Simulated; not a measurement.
Question: These are the eigenvalues of the occupied orbitals of an atom or ion with whole-number occupations (hartree). Calculated with a radial shooting solver on a logarithmic mesh with Libxc functionals: Dirac Kohn-Sham, B86b exchange with PBE correlation, spin-unpolarised, spherical densities, finite nucleus; Fermi nuclear charge, rms radius of each element as measured or else 0.836 A^(1/3) + 0.57 fm.

1s1/2: -4840.406
2s1/2: -922.8317
2p1/2: -892.7064
2p3/2: -709.0765
3s1/2: -236.9993
3p1/2: -222.9790
3p3/2: -180.0831
3d3/2: -157.8408
3d5/2: -149.4116
4s1/2: -62.34823
4p1/2: -55.86902
4p3/2: -44.39001
4d3/2: -34.08833
4d5/2: -32.01768
4f5/2: -18.45063
4f7/2: -17.88731
5s1/2: -14.28641
5p1/2: -11.66115
5p3/2: -8.77810
5d3/2: -4.92201
5d5/2: -4.49314
6s1/2: -2.21766
6p1/2: -1.45095
6p3/2: -1.00781
5f5/2: -0.38836
7s1/2: -0.33993
5f7/2: -0.33516

Which element is it, and in what charge state? The configuration may be excited. Open shells, if any, fill j = l - 1/2 first.

Answer: Z = 97, berkelium, charge +1: Bk+ in [Rn] 5f9 7s1. The list shows which subshells hold electrons but not how many an open one holds; the 1s level, -4840.4 hartree, gives Z - s = 98.4 by -(Z - s)^2/2, which with screening and relativity narrows Z to a few neighbours, and the depths of the outer levels then fix element, charge and occupations together.

Run time: the calculation behind this took 0.19 s (wall time) on one thread (processor not recorded).
